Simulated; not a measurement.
**Energy profile**

The step: CH₃BF₂ ([CH3][B]([F])[F]) → CH₂BF ([CH2][B][F]) + HF; bonds formed: F2–H4; bonds broken: B1–F2, C3–H4 (atoms numbered as in the saddle structure below).

```
7
angstrom
B 0.1536 -0.1865 0.7139
F 1.3216 -0.9394 -0.3864
C -0.7120 0.3990 -0.2447
H 0.8838 -0.1324 -0.8186
F 0.6671 -0.2851 1.8964
H -0.9818 -0.1065 -1.1667
H -1.3323 1.2508 0.0059
```

Electronic energies by CCSD(T) at an estimated basis limit (MP2 extrapolated from triple and quadruple zeta, plus CCSD(T) − MP2 in triple zeta), on PBE0-D4/def2-TZVP structures; CH3BF2, singlet; no counterpoise correction. Computed with an electronic-structure code (basis: def2-TZVPP and def2-QZVPP); correlated methods freeze the cores. Extrapolation: Hartree–Fock as exp(−7.88 √X), correlation as X^−2.97.

Give the profile in kcal/mol, counted from the start structure. (Judge from chemistry; the value comes from the calculation.)

Computed:
```tsv
point	kcal/mol
start structure	0.00
saddle	96.38
end structure	87.42
separated: CH2BF (linked as [CH2][B][F]; B1, C3, F5, H6, H7; singlet) + HF (F2, H4; singlet)	94.48
```

The T1 diagnostic stays at or below 0.014.

For scale, one of the runs: CCSD(T)/def2-TZVPP, 166 basis functions, launched by `dft run in.yaml --threads 2 --pin off --events-out ev --progress --plain --max-ram 4352MiB`. The run took 37 s on 2 CPU threads of an Arm Neoverse V1 (shared host), with 1.5 GiB of host memory at its peak.
